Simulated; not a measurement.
All-electron atom: Rg in [Rn] 5f14 6d10 7s1 (a chosen configuration; the ground configuration is not known). Calculated with a radial shooting solver on a logarithmic mesh with Libxc functionals: Dirac Kohn-Sham, PBE, spin-unpolarised, spherical densities, point nucleus.

Normalised radial functions P(r) = r R(r) (large component), r in bohr:

| r | 6p1/2 | 5f7/2 | 7s1/2 |
|---|---|---|---|
| 0.002498 | 0.0861 | 0.0000 | 0.0643 |
| 0.003413 | 0.1093 | 0.0000 | 0.0642 |
| 0.004662 | 0.1385 | 0.0000 | 0.0582 |
| 0.00637 | 0.1738 | 0.0001 | 0.0434 |
| 0.008702 | 0.2124 | 0.0003 | 0.0178 |
| 0.01189 | 0.2461 | 0.0009 | -0.0182 |
| 0.01624 | 0.2578 | 0.0026 | -0.0586 |
| 0.02219 | 0.2205 | 0.0076 | -0.0879 |
| 0.03031 | 0.1052 | 0.0211 | -0.0829 |
| 0.04141 | -0.0901 | 0.0547 | -0.0251 |
| 0.05657 | -0.2921 | 0.1293 | 0.0695 |
| 0.07729 | -0.3335 | 0.2709 | 0.1269 |
| 0.1056 | -0.0688 | 0.4834 | 0.0569 |
| 0.1442 | 0.3566 | 0.6913 | -0.1106 |
| 0.1971 | 0.4317 | 0.7018 | -0.1600 |
| 0.2692 | -0.1261 | 0.3079 | 0.0479 |
| 0.3678 | -0.6675 | -0.4435 | 0.2373 |
| 0.5025 | -0.2796 | -1.1230 | 0.0398 |
| 0.6865 | 0.7263 | -1.2775 | -0.3117 |
| 0.9378 | 1.2027 | -0.9339 | -0.2557 |
| 1.281 | 0.8703 | -0.4709 | 0.2225 |
| 1.75 | 0.3525 | -0.1640 | 0.6431 |
| 2.391 | 0.0803 | -0.0380 | 0.7043 |
| 3.267 | 0.0094 | -0.0053 | 0.4918 |
| 4.463 | 0.0005 | -0.0004 | 0.2352 |
| 6.097 | 0.0000 | 0.0000 | 0.0742 |
| 8.329 | 0.0000 | 0.0000 | 0.0136 |

6p1/2: eigenvalue -88.285 eV, 4 radial nodes at r = 0.0363, 0.111, 0.255, 0.550 bohr, <r> = 1.02 bohr, 90 % of the charge inside 1.45 bohr. 5f7/2: eigenvalue -59.554 eV, 1 radial node at r = 0.309 bohr, <r> = 0.741 bohr, 90 % of the charge inside 1.12 bohr. 7s1/2: eigenvalue -8.554 eV, 6 radial nodes at r = 0.0102, 0.0452, 0.118, 0.255, 0.519, 1.13 bohr, <r> = 2.56 bohr, 90 % of the charge inside 3.78 bohr.

Time and hardware: the run behind this took 0.23 s (wall time) on one thread (processor not recorded).
